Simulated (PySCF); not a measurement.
Compound: C₆H₈O₃.
Z-matrix (Å and degrees, PBE0-D3(BJ)/def2-SVP geometry), rows numbered from 1:
```
O 
C   1  1.1957
O   2  1.3350  1  126.47
C   3  1.4283  2  118.32  1    -0.36
C   4  1.5182  3  109.90  2  -117.62
C   5  1.4996  4  109.36  3  -159.92
C   6  1.3389  5  121.96  4    12.25
O   7  1.3509  6  125.07  5     3.37
C   8  1.4083  7  115.07  6    13.94
H   2  1.1098  1  124.88  3   179.86
H   4  1.0999  3  108.96  2     3.84
H   5  1.1048  4  108.90  3   -37.66
H   5  1.1026  4  109.87  3    78.44
H   6  1.0914  5  119.57  4  -165.39
H   7  1.0926  6  123.30  5  -176.01
H   9  1.1062  4  109.00  3    58.75
H   9  1.0984  4  110.73  3   -60.62
```

Computed with PySCF at wB97X-D/def2-SVPD, non-relativistic, on one gas-phase PBE0-D3(BJ)/def2-SVP geometry that isn't relaxed in the solvent. The solvent is an IEF-PCM continuum (cavity from Bondi-type radii × 1.2), and excitations are vertical TDDFT with non-equilibrium linear response and a frozen core. Only the electrostatic response of the medium enters.

Gas-phase singlets (H = HOMO, L = LUMO):

```json
{"state": "S1", "E (eV)": "5.979", "λ (nm)": "207", "f": "0.002", "leading configuration": "H-1→L 96%"}
{"state": "S2", "E (eV)": "6.466", "λ (nm)": "192", "f": "0.046", "leading configuration": "H→L+1 75%"}
{"state": "S3", "E (eV)": "6.779", "λ (nm)": "183", "f": "0.174", "leading configuration": "H→L+2 89%"}
{"state": "S4", "E (eV)": "7.145", "λ (nm)": "174", "f": "0.011", "leading configuration": "H→L 95%"}
{"state": "S5", "E (eV)": "7.681", "λ (nm)": "161", "f": "0.003", "leading configuration": "H→L+4 43%"}
```

Task: Give the list for acetonitrile (ε = 35.69), n² = 1.81.

Result: 
```csv
state,E (eV),λ (nm),f,leading configuration,change by rank (eV)
S1,6.124,202,0.002,H-2→L 88%,+0.145
S2,6.469,192,0.071,H→L+1 78%,+0.003
S3,6.742,184,0.216,H→L+2 90%,-0.037
S4,7.091,175,0.015,H→L 95%,-0.054
S5,7.704,161,0.002,H→L+5 44%,+0.023
```

Task: How does the list change in dimethylsulfoxide (ε = 46.83)?

Result: 
```csv
state,E (eV),λ (nm),f,leading configuration,change by rank (eV)
S1,6.123,202,0.002,H-2→L 89%,+0.144
S2,6.457,192,0.082,H→L+1 79%,-0.009
S3,6.720,184,0.225,H→L+2 90%,-0.059
S4,7.090,175,0.016,H→L 95%,-0.055
S5,7.701,161,0.002,H→L+5 47%,+0.020
```

Task: How do the frontier levels move from gas to dimethylsulfoxide?

Result: 
| orbital | gas (eV) | solvent (eV) | change (eV) | Löwdin shares, gas | Löwdin shares, solvent |
| --- | --- | --- | --- | --- | --- |
| LUMO+2 | 2.39 | 2.53 | +0.14 | C7 26 %, C6 24 %, O8 12 %, C5 8 % | C7 26 %, C6 24 %, O8 14 %, C5 7 % |
| LUMO+1 | 2.12 | 2.29 | +0.17 | C7 14 %, C6 13 %, C9 9 %, C5 9 % | C7 16 %, C6 13 %, C9 9 %, O8 9 % |
| LUMO | 1.70 | 1.76 | +0.06 | C2 42 %, O1 31 %, O3 17 %, H10 8 % | C2 43 %, O1 30 %, O3 17 %, H10 7 % |
| HOMO | -8.56 | -8.45 | +0.11 | C6 33 %, O8 24 %, C7 23 %, C5 7 % | C6 33 %, O8 24 %, C7 23 %, C5 7 % |
| HOMO-1 | -10.52 | -10.56 | -0.04 | O1 66 %, C2 12 %, O3 8 %, H10 6 % | O3 20 %, O8 14 %, O1 14 %, C4 12 % |
| HOMO-2 | -10.67 | -10.60 | +0.07 | O3 23 %, O8 14 %, O1 13 %, C4 12 % | O1 61 %, C2 12 %, O3 9 %, H10 6 % |
| HOMO-3 | -11.46 | -11.27 | +0.19 | C4 16 %, C9 15 %, O8 13 %, C5 10 % | C4 16 %, C9 15 %, O8 12 %, C5 10 % |

The HOMO–LUMO gap goes from 10.26 to 10.21 eV. Rows go by rank; for HOMO-2 and HOMO-1 the atom shares or the degeneracy differ between the runs, so the row needn't follow one orbital.

Run times: 3 timed runs behind this (TDDFT wB97X-D/def2-SVPD; inputs of 17 atoms) took 33 to 39 s of wall time each, on one thread of AMD EPYC 9R45. The hosts were shared with other jobs, which can slow a run.
